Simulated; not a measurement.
Born–Oppenheimer molecular dynamics of CH₈ClNSi (12 atoms, charge 0, multiplicity 1). It starts from a rough guess of a transition structure, not a stationary point.

Method: UKS r2SCAN/STO-3G.

```
ensemble                      : NVE (velocity Verlet)
time step                     : 0.5 fs
steps asked                   : 150
starting velocities drawn for : 100 K
seed                          : 331743
```

First frame:

```xyz
12
Properties=species:S:1:pos:R:3
Si 0.311 -0.638 -0.860
N 1.074 1.044 0.193
H 1.678 -1.149 -0.789
H -0.393 -1.873 -1.295
Cl -0.184 0.572 -2.411
H -0.065 0.630 0.754
C -1.091 -0.325 0.771
H 1.891 0.958 0.780
H 1.058 1.964 -0.225
H -1.667 0.586 0.970
H -0.752 -0.766 1.707
H -1.861 -1.003 0.406
```

Q: How far do the bonds stretch over the last three quarters of this one trajectory? (Pairs bonded in most of those frames.)

A: 
```
   bond  mean (Å)  spread (Å)  shortest  longest
 Si1–H3     1.452       0.013      1.43     1.48
 Si1–H4     1.451       0.019      1.42     1.48
Si1–Cl5     2.167       0.096      2.05     2.31
 Si1–C7     1.874       0.141      1.70     2.09
  N2–H6     1.089       0.085      0.92     1.28
  N2–H8     1.083       0.082      0.95     1.22
  N2–H9     1.090       0.088      0.94     1.24
 C7–H10     1.098       0.016      1.06     1.12
 C7–H11     1.096       0.009      1.08     1.12
 C7–H12     1.097       0.011      1.08     1.12
```

Mean temperature of the second half: 1482 K. The conserved energy stayed within 2.5 meV per atom of its start (net change -0.72 meV per atom), so there is no drift, though single steps change it by up to 24 meV in the whole system, a sign of fast motions only just resolved. The kinetic energy rose, since the run started high on the potential surface and went downhill. It ends in pieces (CH5ClSi + H3N), so much of that is their flight and rotation, not heat. A run of 0.075 ps of so small a system gives no equilibrium averages. The orbitals were unrestricted but ended closed-shell. Limits of this set-up: minimal basis.

Run time: 11 min on 1 thread of Intel(R) Xeon(R) CPU @ 2.60GHz (Ice Lake), on a shared host, peak memory 0.18 GiB.
